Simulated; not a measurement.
C₃H₃ (SMILES C#C[CH2]), doublet, at a GFN2-xTB geometry; PBE/cc-pVDZ.

A correct input:

Input for the program:
Input:
```yaml
crystal:
  periodic: [false, false, false]
  atoms:
    - {symbol: C, position_ang: [1.30815180, -0.19129891, 0.14654059]}
    - {symbol: C, position_ang: [0.10901014, -0.01594121, 0.01221143]}
    - {symbol: C, position_ang: [-1.22056561, 0.17849066, -0.13672909]}
    - {symbol: H, position_ang: [2.33913641, -0.34206600, 0.26203260]}
    - {symbol: H, position_ang: [-1.59247811, 1.02636034, -0.68281534]}
    - {symbol: H, position_ang: [-1.92623626, -0.51179755, 0.28864513]}
basis:
  gaussian:
    orbitals: cc-pVDZ
hamiltonian:
  xc: pbe
magnetization: {spin_polarized: true, initial_magnetization: 1}
```

It converges to -115.84508 Eh.

Edit:
```diff
 magnetization: {spin_polarized: true, initial_magnetization: 1}
+kpoints:
+  mp_grid: {grid: [1, 1, 1]}
```

### Question
Predict the outcome of the edited job.

### Answer
A plane-wave key was typed in a Gaussian-basis run. The program stops before any SCF cycle: `Error: invalid value for 'basis.gaussian': such a run doesn't read kpoints; remove what it names`.

Edit:
```diff
   atoms:
-    - {symbol: C, position_ang: [1.30815180, -0.19129891, 0.14654059]}
+    - {symbol: C, position: [1.30815180, -0.19129891, 0.14654059]}
```

### Question
What does the program do after this edit?

### Answer
position was typed without its unit. The program stops before any SCF cycle: `Error: invalid value for 'crystal.atoms': an atom of a molecule in open space has symbol and position_ang alone`.

Edit:
Input:
```diff
   gaussian:
-    orbitals: cc-pVDZ
+  orbitals: cc-pVDZ
 hamiltonian:
```

### Question
What does the program do after this edit?

### Answer
The block under gaussian lost its indent. The program stops before any SCF cycle: `Error: YAML parse error: error: line 11 column 11: 'gaussian:' is empty; name the basis at 'orbitals', or remove the key`.

Edit:
```diff
-    - {symbol: H, position_ang: [-1.59247811, 1.02636034, -0.68281534]}
+    - {symbol: H, position_ang: [-1.33213936, 0.43285156, -0.30055497]}
```

### Question
What does the program do after this edit?

### Answer
Two atoms were placed far too close. The run ends without an error, but with the wrong result: -112.83422 Eh against -115.84508 Eh for the correct input (3.01 Eh).
